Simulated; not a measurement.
The fermium ion Fm+, 99 electrons, occupied as [Rn] 5f12 7s1 (the NIST ground configuration).

Calculated with a radial shooting solver on a logarithmic mesh with Libxc functionals: Dirac Kohn-Sham, PBE, spin-unpolarised, spherical densities, finite nucleus; open shells are shared between the two j in proportion to 2j + 1; Fermi nuclear charge, rms radius 5.89 fm (estimated from 0.836 A^(1/3) + 0.57 fm).

Energy parts (hartree):
part                       energy
total                 -34880.9084
kinetic                44890.6124
electron-nucleus      -92046.7030
Hartree                12835.9333
exchange-correlation    -560.7510

Orbitals (lengths in bohr, moments of r in powers of bohr; r(max) is where P^2 peaks; r(90%) holds 90 % of the orbital's charge):
orbital	occ.	eigenvalue (hartree)	r(90%)	<r^4>	r(max)	small-component weight
1s1/2	2	-5223.681	0.0225	1.242e-07	0.006922	1.55e-01
2s1/2	2	-1008.119	0.0789	0.00001609	0.04254	3.72e-02
2p1/2	2	-976.5176	0.0677	8.904e-06	0.02952	3.75e-02
2p3/2	4	-761.6747	0.0828	0.00001968	0.03955	3.05e-02
3s1/2	2	-261.1936	0.192	0.0005712	0.1207	1.29e-02
3p1/2	2	-246.3832	0.184	0.0004749	0.1110	1.29e-02
3p3/2	4	-195.8098	0.212	0.0008437	0.1307	1.08e-02
3d3/2	4	-172.4566	0.188	0.0005220	0.09983	1.07e-02
3d5/2	6	-162.7384	0.196	0.0006113	0.1049	1.03e-02
4s1/2	2	-69.77549	0.400	0.01112	0.2676	4.85e-03
4p1/2	2	-62.85378	0.400	0.01105	0.2626	4.75e-03
4p3/2	4	-49.12579	0.454	0.01838	0.2998	3.95e-03
4d3/2	4	-38.18475	0.456	0.01836	0.2864	3.74e-03
4d5/2	6	-35.74715	0.471	0.02098	0.2967	3.55e-03
4f5/2	6	-21.32972	0.464	0.01953	0.2476	3.21e-03
4f7/2	8	-20.65272	0.471	0.02081	0.2520	3.13e-03
5s1/2	2	-16.17358	0.800	0.1815	0.5444	1.68e-03
5p1/2	2	-13.30780	0.830	0.2091	0.5551	1.58e-03
5p3/2	4	-9.75524	0.946	0.3530	0.6292	1.28e-03
5d3/2	4	-5.55664	1.06	0.5453	0.6659	1.06e-03
5d5/2	6	-5.03141	1.10	0.6363	0.6890	9.91e-04
6s1/2	2	-2.43522	1.79	4.529	1.143	4.03e-04
6p1/2	2	-1.58604	2.03	7.435	1.239	3.20e-04
6p3/2	4	-1.04864	2.47	16.15	1.461	2.17e-04
5f5/2	5.14286	-0.46868	1.77	5.314	0.8176	5.21e-04
5f7/2	6.85714	-0.39662	1.86	6.783	0.8354	4.90e-04
7s1/2	1	-0.35139	5.10	288.4	3.028	4.69e-05

The highest occupied level is 7s1/2 at -9.562 eV. The electron density at the nucleus is 1.218e+07 e/bohr^3.

Time and hardware: the calculation behind this took 0.26 s (wall time) on one thread (processor not recorded).
